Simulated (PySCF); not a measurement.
H9N3Si2, SMILES N([SiH2]N)[SiH2]N. Heavy atoms are numbered as in [NH2:1][SiH2:2][NH:3][SiH2:4][NH2:5]. Hydrogens are named by the atom that carries them.

The structure is a stationary point at B3LYP-D3(BJ)/def2-SVP. The values are those of a single conformer.

All values below come from PySCF with B3LYP/def2-TZVP.

ESP charges are fitted to the potential on shells at 1.4 to 2.0 van der Waals radii. Atomic charges (e), one atom of each kind:

```
atom          IAO  meta-Löwdin  Mulliken  Löwdin  ESP fit
----------  -----  -----------  --------  ------  -------
N1 (NH2)    -0.87        -0.75     -0.62   -0.28    -1.01
Si2 (SiH2)   1.04         0.86      0.48    0.09     0.62
N3 (NH)     -0.96        -0.81     -0.49   -0.20    -0.55
H on N1      0.27         0.24      0.22    0.15     0.38
H on Si2    -0.18        -0.15     -0.08   -0.05    -0.13
H on N3      0.27         0.24      0.21    0.18     0.31
```

Computed Mayer and Wiberg (Löwdin basis) orders of the bonds:
```
bond    Mayer  Wiberg
------  -----  ------
N1–Si2   1.13    1.54
Si2–N3   1.10    1.41
N3–Si4   1.10    1.41
Si4–N5   1.13    1.54
```
